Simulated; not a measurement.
The europium ion Eu2+, 61 electrons, occupied as [Kr] 4d10 4f7 5s1 5p6 6s1 (not the ground configuration).

Method: non-relativistic Kohn-Sham, PBE, spin-polarised, spherical densities, point nucleus; open shells are filled with parallel spins first (spin-orbit coupling, left out, can overturn this in heavy ions); relativity is left out, which matters for an element this heavy; computed with a radial shooting solver on a logarithmic mesh with Libxc functionals.

Energy parts (hartree):
part                       energy
total                 -10424.4586
kinetic                10421.3570
electron-nucleus      -24695.3963
Hartree                 4082.3167
exchange-correlation    -232.7360

Orbitals (lengths in bohr, moments of r in powers of bohr; <r^-3> diverges for s and p1/2; r(max) is where P^2 peaks; r(90%) holds 90 % of the orbital's charge):
orbital  occ.  eigenvalue (hartree)      <r^4>   r(max)  r(90%)  <r^-3>
1s up       1             -1674.497  1.517e-06  0.01597  0.0428       -
1s down     1             -1674.493  1.517e-06  0.01597  0.0428       -
2s up       1             -266.0766  0.0002572  0.08752   0.157       -
2s down     1             -266.0717  0.0002571  0.08752   0.157       -
2p up       3             -252.9452  0.0001642  0.06816   0.141    8509
2p down     3             -252.9413  0.0001642  0.06816   0.141    8509
3s up       1             -58.84705   0.009681   0.2442   0.388       -
3s down     1             -58.73506   0.009639   0.2441   0.388       -
3p up       3             -53.02579   0.008895   0.2315   0.381    1720
3p down     3             -52.92338   0.008850   0.2313   0.380    1725
3d up       5             -42.17806   0.006486   0.1851   0.353   293.1
3d down     5             -42.10360   0.006440   0.1849   0.352   293.9
4s up       1             -12.09212     0.2406   0.5588   0.862       -
4s down     1             -11.86847     0.2405   0.5587   0.862       -
4p up       3              -9.83674     0.2775   0.5650   0.895   376.0
4p down     3              -9.61286     0.2776   0.5648   0.895   375.2
4d up       5              -5.82952     0.4018   0.5743   0.983   53.65
4d down     5              -5.60472     0.4045   0.5741   0.984   53.49
5s up       1              -2.17458      7.906    1.300    2.06       -
5s down     0              -2.03103      8.620    1.319    2.11       -
5p up       3              -1.55615      12.78    1.414    2.33   53.66
5p down     3              -1.43514      14.27    1.444    2.40   49.23
4f up       7              -1.00651      2.443   0.5802    1.48   7.618
4f down     0              -0.79470      3.331   0.5825    1.58   7.341
5d up       0              -0.67264      58.12    1.838    3.43   4.183
5d down     0              -0.59938      66.24    1.908    3.55   3.625
6s up       1              -0.57610      265.8    3.209    4.98       -
6s down     0              -0.52032      269.7    3.251    4.98       -
6p up       0              -0.43854      490.8    3.713    5.82   7.973

The highest occupied level is 6s up at -15.676 eV. The configuration is held as typed, so some empty levels lie below it. The electron density at the nucleus is 1.778e+05 e/bohr^3. Spin moment in Bohr magnetons: 9.

Cost: the calculation behind this took 0.27 s of wall time on one thread (processor not recorded).
